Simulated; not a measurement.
Reactions of difluoromethane.

Calculated with an electronic-structure code (gas phase, PBE0-D4/def2-TZVP geometries, no zero-point term in ΔE). CBS: MP2 limit from def2 TZ/QZ plus the TZ coupled-cluster correction, frozen cores. This one scheme is used for every species, atoms too. Functionals use def2-TZVPP. No spin–orbit coupling; open shells (•) take unrestricted orbitals. Spin–orbit coupling would lower the free atoms: a little for F. One conformer a species, not always the lowest.

```tsv
reaction	CCSD(T)/CBS(def2) (kcal/mol)
`FCF` + `NBO` → `NBOCF` + H–F	-1.3
`FCF` + F• → `F[CH]F`• + H–F	-32.8
`FCF` + CH₃SH → `CSCF` + H–F	-5.9
`FCF` + `NCF` → `FCNCF` + H–F	?
`FCF` + `[NH2][AlH2]` → `FC[NH][AlH2]` + H–F	-4.3
```

(1) Fill in the missing values. (An estimate is asked.)

Largest T1 diagnostic: 0.015, for `F[CH]F`•.

## Answers

(1) Computed: `FCF` + `NCF` → `FCNCF` + H–F: -4.9 kcal/mol.

Wall times of runs on species here: PBE0-D4/def2-TZVP vibrational analysis (9 runs), 1.2 s to 2.3 min each. They ran on 2 to 4 threads of various Arm Neoverse and Intel Xeon processors (where recorded). Some shared hosts; development build.
